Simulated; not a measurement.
Consider the substitution at a C–C bond: `O=C[CH2][ZnH]` + `OCO` → `O=COCO` + `[CH3][ZnH]`.

Computed with an electronic-structure code on PBE0-D4/def2-TZVP structures; ΔE is electronic, products minus reactants. CBS: MP2 limit from def2 TZ/QZ plus the TZ coupled-cluster correction, frozen cores. This one scheme is used for every species. Functionals use def2-TZVPP. B3LYP here is the variant with VWN-RPA as its local correlation; programs differ in this. Scalar relativity is left out up to krypton. Each species was taken in one conformer, which may not be the lowest.

`O=C[CH2][ZnH]`:

Cartesian coordinates in Å:
```
O 0.611 0.325 1.987
C -0.270 0.151 1.178
C -0.152 -0.634 -0.058
Zn 0.526 0.546 -1.485
H -1.263 0.634 1.332
H 0.596 -1.425 0.044
H -1.113 -1.037 -0.384
H 1.065 1.439 -2.613
```

`OCO`:

Cartesian coordinates in Å:
```
O 0.332 0.672 0.961
C 0.344 -0.133 -0.180
O -0.937 -0.438 -0.644
H -0.094 1.504 0.732
H 0.901 -1.030 0.106
H 0.846 0.357 -1.021
H -1.392 -0.931 0.046
```

`O=COCO`:

Z-matrix (Å, degrees):
```
C
O 1 1.371
O 1 1.445 2 112.6
H 1 1.094 2 112.8 3 121.4
H 1 1.087 2 108.5 3 -115.0
H 2 0.965 1 107.2 3 -73.6
C 3 1.326 1 114.4 2 66.4
O 7 1.201 3 125.5 1 -1.7
H 7 1.099 3 110.2 1 178.5
```

`[CH3][ZnH]`:

```xyz
6

C     0.189    0.413   -0.543
Zn   -0.330   -0.719    0.947
H     0.917   -0.092   -1.185
H    -0.676    0.674   -1.159
H     0.642    1.343   -0.191
H    -0.743   -1.618    2.132
```

```tsv
level	ΔE (kJ/mol)
B3LYP-D4	-37.3
HF/CBS(def2)	-33.1
```

(1) What does CCSD(T)/CBS give? (Estimate.)

Largest T1 diagnostic among the species: 0.016.

Answers

(1) Computed: -34.2 kJ/mol. The listed levels differ from it by -3.1, 1.1 kJ/mol.

In def2-TZVPP, CCSD(T) changes the Hartree–Fock value by −3.9 kJ/mol (the triples alone add −2.6 kJ/mol) and MP2 changes it by −3.4 kJ/mol.

CCSD(T)/CBS has its own doubt, a few kJ/mol, so smaller differences from it don't rank the levels.

Wall times of runs on species here (6 to 9 atoms): PBE0-D4/def2-TZVPP single point (4 runs), 1 to 6 s each on 2 to 4 threads; B3LYP-D4/def2-TZVPP single point (4 runs), 1.3 to 8.5 s each on 2 to 4 threads; PBE0-D4/def2-TZVP relaxation (4 runs), 3.7 to 57 s each on 2 to 4 threads; CCSD(T)/def2-TZVPP single point (2 runs), 12 s to 2.9 min each on 2 threads; PBE0-D4/def2-TZVP vibrational analysis (2 runs), 20 s to 4.2 min each on 2 to 4 threads. They ran on various AMD EPYC, Arm Neoverse and Intel Xeon processors. The hosts were shared, so the times are rough. The program was a development build.
